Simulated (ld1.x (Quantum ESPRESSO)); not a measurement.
# Pseudopotential generation for holmium: RRKJ, PBEsol, fully relativistic.

| Item | Value |
| --- | --- |
| Element | Ho (Z = 67) |
| Generator | ld1.x (Quantum ESPRESSO) 7.5 |
| Type | norm-conserving RRKJ (Kleinman–Bylander form) |
| Functional | PBEsol |
| Relativity | fully relativistic |
| Frozen core | [Xe] |
| Valence charge | 13 |
| Reference configuration | 4f11 5d0 6s1.5 6p0.5 |
| Partial waves | 6p (bound): rc 4.15 bohr; 5d (bound, empty): rc 3.15 bohr; 4f (bound): rc 1.25 bohr; 6s (bound): rc 3.60 bohr |
| Local potential | the s channel |
| Core correction | Bessel-smoothed model core inside 0.95 bohr |
| rho0 | 0.01 |

Open shells are filled in proportion to 2j + 1 (rel_dist='average').

Does the generator finish with these settings?

Yes, a potential is produced.

Estimate the cutoffs (Ry, on a coarse ladder) from which the occupation-weighted sum of valence levels, in a spherical-Bessel basis at the reference potential, stays within 10 and 1 mRy of its value at 400 Ry.

200 Ry and 300 Ry.

What does a ghost test show?

No extra level below or beside the all-electron valence levels (p1/2, p3/2, d3/2, d5/2, f5/2, f7/2, s tested).

Which valence shell sets the plane-wave cutoff?

4f: its level needs 200 Ry to come within 1 mRy, against 8 Ry for 6s.

No test is counted, since the test run did not reproduce the reference configuration.

The calculation behind this needed 3.5 s on one thread (processor not recorded).
